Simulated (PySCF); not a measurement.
PySCF input (M06-2X/def2-TZVPD):

```python
from pyscf import gto, scf, dft

mol = gto.M(
    atom='''
    C    -1.15878554   -0.23099395   -0.04654759
    Si    0.47520641    0.09472832    0.01908870
    H    -2.20799381   -0.44014462   -0.08869354
    H     1.49426260   -0.96659357    0.10401088
    H     1.01355473    1.46650544   -0.00327365
    ''',
    basis='def2-tzvpd',
    charge=1,
    spin=2,
    verbose=4,
)

mf = dft.UKS(mol, xc='m062x').density_fit(auxbasis='def2-universal-jkfit')
mf.grids.level = 4
mf.conv_tol = 1e-9
mf.max_cycle = 100
mf.max_memory = 1500
mf.kernel()
if not mf.converged:
    mf = mf.newton()
    mf.kernel(mf.make_rdm1())
for _ in range(2):
    mo, _, stable, _ = mf.stability(return_status=True)
    if stable:
        break
    mf.kernel(mf.make_rdm1(mo, mf.mo_occ))
mf.analyze()
```

Part of the output, from the end of the SCF through orbital 104:

```
Extra cycle  E= -328.916644912839  delta_E= -6.01e-11  |g|= 2.71e-06  |ddm|= 1.33e-05
converged SCF energy = -328.916644912839  <S^2> = 2.0069026  2S+1 = 3.0045982
uhf_internal: lowest eigs of H = [0.28935954 0.31656411 0.37764063]
<class 'pyscf.df.df_jk.DFUKS'> wavefunction is stable in the internal stability analysis
**** SCF Summaries ****
Total Energy =                        -328.916644912838592
Nuclear Repulsion Energy =              45.181863706377634
One-electron Energy =                 -537.015593245939044
Two-electron Energy =                  162.917084626722868
Two-electron Coulomb Energy =          190.037596850003098
DFT Exchange-Correlation Energy =      -27.120512223280222
HOMO-LUMO gap [eV] =                     5.620519824175574
**** MO energy ****
                             alpha | beta                alpha | beta
MO #1   energy= -67.3115766935588  | -67.3102317427842  occ= 1 | 1
MO #2   energy= -10.8497871801869  | -10.83698987646    occ= 1 | 1
MO #3   energy= -5.8513105020472   | -5.85118569919959  occ= 1 | 1
MO #4   energy= -4.16731631493377  | -4.1626771823022   occ= 1 | 1
MO #5   energy= -4.15899865107538  | -4.15934026740755  occ= 1 | 1
MO #6   energy= -4.15799365976828  | -4.1577529040124   occ= 1 | 1
MO #7   energy= -1.05417028866158  | -0.964999782242646 occ= 1 | 1
MO #8   energy= -0.857565241344293 | -0.837228445242012 occ= 1 | 1
MO #9   energy= -0.738420185876965 | -0.71905133857511  occ= 1 | 1
MO #10  energy= -0.689078140860353 | -0.6661612389608   occ= 1 | 1
MO #11  energy= -0.609933868989675 | -0.368411105652605 occ= 1 | 0
MO #12  energy= -0.57496140118127  | -0.303047879431102 occ= 1 | 0
MO #13  energy= -0.276106946509682 | -0.219753166543814 occ= 0 | 0
MO #14  energy= -0.183739986738892 | -0.178296272242421 occ= 0 | 0
MO #15  energy= -0.146450985921666 | -0.157807811338051 occ= 0 | 0
MO #16  energy= -0.128744862254655 | -0.130868593838336 occ= 0 | 0
MO #17  energy= -0.0927512718726417 | -0.10372502921144  occ= 0 | 0
MO #18  energy= -0.0881729926699582 | -0.0898755057564926 occ= 0 | 0
MO #19  energy= -0.075586652578371 | -0.078165580548018 occ= 0 | 0
MO #20  energy= -0.0637993261542934 | -0.0553588682309498 occ= 0 | 0
MO #21  energy= -0.0539624042175117 | -0.0490097288102818 occ= 0 | 0
MO #22  energy= -0.040310017726913 | -0.0431486604699973 occ= 0 | 0
MO #23  energy= -0.0302090990009441 | -0.028182050107628 occ= 0 | 0
MO #24  energy= -0.024955064205061 | -0.0228328612648261 occ= 0 | 0
MO #25  energy= -0.00769982242593467 | -0.0207023736758257 occ= 0 | 0
MO #26  energy= 0.0112177386906517 | 0.00593369404914057 occ= 0 | 0
MO #27  energy= 0.0450427948031556 | 0.0280719764356924 occ= 0 | 0
MO #28  energy= 0.046666955177782  | 0.029618332297034  occ= 0 | 0
MO #29  energy= 0.0666539369342452 | 0.0357317555780145 occ= 0 | 0
MO #30  energy= 0.0807583349869737 | 0.0687204189517402 occ= 0 | 0
MO #31  energy= 0.0854439033324656 | 0.0826320799480186 occ= 0 | 0
MO #32  energy= 0.0894250635434284 | 0.0892229967162281 occ= 0 | 0
MO #33  energy= 0.113122093553508  | 0.110808417987605  occ= 0 | 0
MO #34  energy= 0.114862903379943  | 0.115845705010192  occ= 0 | 0
MO #35  energy= 0.116778973917719  | 0.120528277569791  occ= 0 | 0
MO #36  energy= 0.122929030162661  | 0.138465305492995  occ= 0 | 0
MO #37  energy= 0.171893799541856  | 0.16054556888093   occ= 0 | 0
MO #38  energy= 0.182890680832038  | 0.178378556592719  occ= 0 | 0
MO #39  energy= 0.184521851333983  | 0.189157794174669  occ= 0 | 0
MO #40  energy= 0.222958357372381  | 0.211103235767761  occ= 0 | 0
MO #41  energy= 0.247081720227378  | 0.212894495802027  occ= 0 | 0
MO #42  energy= 0.262389486264934  | 0.229332171216427  occ= 0 | 0
MO #43  energy= 0.267057585617331  | 0.236376541670487  occ= 0 | 0
MO #44  energy= 0.277178285722162  | 0.259566397625646  occ= 0 | 0
MO #45  energy= 0.282529389868237  | 0.268432534977534  occ= 0 | 0
MO #46  energy= 0.313932188508272  | 0.302791551094587  occ= 0 | 0
MO #47  energy= 0.342199807833069  | 0.310639316767711  occ= 0 | 0
MO #48  energy= 0.382260877264897  | 0.35390002526394   occ= 0 | 0
MO #49  energy= 0.388820367189461  | 0.375663343952777  occ= 0 | 0
MO #50  energy= 0.448840861491757  | 0.423739108758291  occ= 0 | 0
MO #51  energy= 0.481446844378754  | 0.455959228798033  occ= 0 | 0
MO #52  energy= 0.493750840980348  | 0.508884560774366  occ= 0 | 0
MO #53  energy= 0.540681460203817  | 0.547076240322657  occ= 0 | 0
MO #54  energy= 0.598522287946956  | 0.632755242884894  occ= 0 | 0
MO #55  energy= 0.614509941504334  | 0.63840601753792   occ= 0 | 0
MO #56  energy= 0.621575586283815  | 0.644424308652828  occ= 0 | 0
MO #57  energy= 0.690182918917348  | 0.70353111660064   occ= 0 | 0
MO #58  energy= 0.713191254235671  | 0.736928460008148  occ= 0 | 0
MO #59  energy= 0.803896107523403  | 0.809863305682171  occ= 0 | 0
MO #60  energy= 0.850209269520303  | 0.834072623747169  occ= 0 | 0
MO #61  energy= 0.890158553310809  | 0.894150780155015  occ= 0 | 0
MO #62  energy= 0.891092461838604  | 0.902390506739982  occ= 0 | 0
MO #63  energy= 0.918608377926795  | 0.928352171224985  occ= 0 | 0
MO #64  energy= 0.919329419582762  | 0.932603463087969  occ= 0 | 0
MO #65  energy= 0.971365262081779  | 0.963139181178491  occ= 0 | 0
MO #66  energy= 0.990310015325089  | 1.01880913216736   occ= 0 | 0
MO #67  energy= 1.04585282817359   | 1.06336714280389   occ= 0 | 0
MO #68  energy= 1.05315606497186   | 1.06484006087892   occ= 0 | 0
MO #69  energy= 1.11469522922356   | 1.109918586321     occ= 0 | 0
MO #70  energy= 1.19283861214209   | 1.17168423875723   occ= 0 | 0
MO #71  energy= 1.230350484921     | 1.22179319688399   occ= 0 | 0
MO #72  energy= 1.28846526675063   | 1.28280536205974   occ= 0 | 0
MO #73  energy= 1.33566955335578   | 1.36992531837582   occ= 0 | 0
MO #74  energy= 1.46955242428141   | 1.50143837995118   occ= 0 | 0
MO #75  energy= 1.48097578191632   | 1.50484628663368   occ= 0 | 0
MO #76  energy= 1.50093691938414   | 1.52927700017889   occ= 0 | 0
MO #77  energy= 1.57123011884604   | 1.62073853029247   occ= 0 | 0
MO #78  energy= 1.62711809345524   | 1.64153075095334   occ= 0 | 0
MO #79  energy= 1.66270183074152   | 1.66388847129896   occ= 0 | 0
MO #80  energy= 1.72833560040758   | 1.73086842325659   occ= 0 | 0
MO #81  energy= 1.84770982530505   | 1.89807714003595   occ= 0 | 0
MO #82  energy= 1.86160544837285   | 1.90665477441692   occ= 0 | 0
MO #83  energy= 1.97152351584774   | 2.04378402619025   occ= 0 | 0
MO #84  energy= 2.10422955579955   | 2.12802554016319   occ= 0 | 0
MO #85  energy= 2.2349172648977    | 2.26586970819757   occ= 0 | 0
MO #86  energy= 2.25791260480559   | 2.27049964500406   occ= 0 | 0
MO #87  energy= 2.39942384934445   | 2.45695636161061   occ= 0 | 0
MO #88  energy= 2.40385223891846   | 2.45854567849137   occ= 0 | 0
MO #89  energy= 2.44949239461651   | 2.54884392723896   occ= 0 | 0
MO #90  energy= 2.52942590598621   | 2.59846295517329   occ= 0 | 0
MO #91  energy= 2.62885218128992   | 2.65951563114076   occ= 0 | 0
MO #92  energy= 2.65490987171744   | 2.69832353916096   occ= 0 | 0
MO #93  energy= 2.75970078250947   | 2.80767067200883   occ= 0 | 0
MO #94  energy= 2.79457983112651   | 2.86253390273392   occ= 0 | 0
MO #95  energy= 2.79638179678198   | 2.92669290294246   occ= 0 | 0
MO #96  energy= 2.8229265282203    | 2.94371775872996   occ= 0 | 0
MO #97  energy= 2.86767750373793   | 2.97071387155091   occ= 0 | 0
MO #98  energy= 2.88096353219269   | 3.03109184648637   occ= 0 | 0
MO #99  energy= 3.13197083323987   | 3.39494408885582   occ= 0 | 0
MO #100 energy= 3.20803089254614   | 3.47124248157824   occ= 0 | 0
MO #101 energy= 3.35413461267189   | 3.5588774393254    occ= 0 | 0
MO #102 energy= 4.43734460820707   | 5.15135281386552   occ= 0 | 0
MO #103 energy= 5.9339062308438    | 5.95583647009103   occ= 0 | 0
MO #104 energy= 6.12783120652916   | 6.14025309273044   occ= 0 | 0
```
